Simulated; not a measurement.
C4H5B, SMILES `B1C=CC=C1` (excited triplet) (charge 0, multiplicity 3). This triplet is an excited state, 1.06 eV above the relaxed singlet at the level frozen-core CCSD(T)/cc-pVTZ // B3LYP-D3(BJ)/def2-TZVP.

Cartesian coordinates (Å):
```xyz
10

B      0.3692     1.2702     0.1366
C      1.2559     0.0172     0.0082
C      0.3949    -1.1254    -0.1174
C     -0.9376    -0.7418    -0.0835
C     -1.0527     0.6818     0.0670
H      0.6989     2.4045     0.2585
H      2.3332    -0.0904     0.0024
H      0.7288    -2.1493    -0.2243
H     -1.7692    -1.4301    -0.1607
H     -2.0213     1.1632     0.1133
```
Charge 0, spin multiplicity 3.

Frozen-core energies in 6-31g from the program at a geometry from B3LYP-D3(BJ)/def2-TZVP; the HF reference has <S^2> = 2.02 and the T1 diagnostic is 0.019.

```json
[
 {"level": "HF", "energy (Ha)": "-178.92784", "difference from CCSDT(Q) (mHa)": "427.29"},
 {"level": "MP2", "energy (Ha)": "-179.29119", "difference from CCSDT(Q) (mHa)": "63.94"},
 {"level": "CCSD", "energy (Ha)": "-179.33846", "difference from CCSDT(Q) (mHa)": "16.67"},
 {"level": "CCSD(T)", "energy (Ha)": "-179.35276", "difference from CCSDT(Q) (mHa)": "2.37"},
 {"level": "CCSDT", "energy (Ha)": "-179.35395", "difference from CCSDT(Q) (mHa)": "1.17"},
 {"level": "CCSDT(Q)", "energy (Ha)": "-179.35513", "difference from CCSDT(Q) (mHa)": "0.00"}
]
```
